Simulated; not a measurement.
Species: Cm+. Configuration: [Rn] 5f7 7s2 (the NIST ground configuration). Method: Dirac Kohn-Sham, LDA (Slater exchange, Perdew-Wang correlation), spin-unpolarised, spherical densities, point nucleus; open shells are shared between the two j in proportion to 2j + 1; computed with a radial shooting solver on a logarithmic mesh with Libxc functionals.

Normalised radial functions P(r) = r R(r) (large component), r in bohr:

```
   r/bohr * 6s1/2 (the largest magnitude, 0.984, reaches the edge; | marks zero)
 0.002979                             |   *
 0.004775                             |   *
 0.007656                             |  *
  0.01237                             |*
  0.01984                          *  |
   0.0318                       *     |
  0.05098                          *  |
  0.08174                             |     *
   0.1321                             |   *
   0.2118                   *         |
   0.3395                             |*
   0.5443                             |              *
   0.8726              *              |
     1.41  *                          |
    2.261                    *        |
    3.625                            *|
    5.811                             *
    9.316                             *
```

6s1/2: eigenvalue -63.823 eV, 5 radial nodes at r = 0.0142, 0.0591, 0.152, 0.334, 0.717 bohr, <r> = 1.34 bohr, 90 % of the charge inside 1.91 bohr.

Timing: the run behind this took 0.32 s on one thread (processor not recorded).
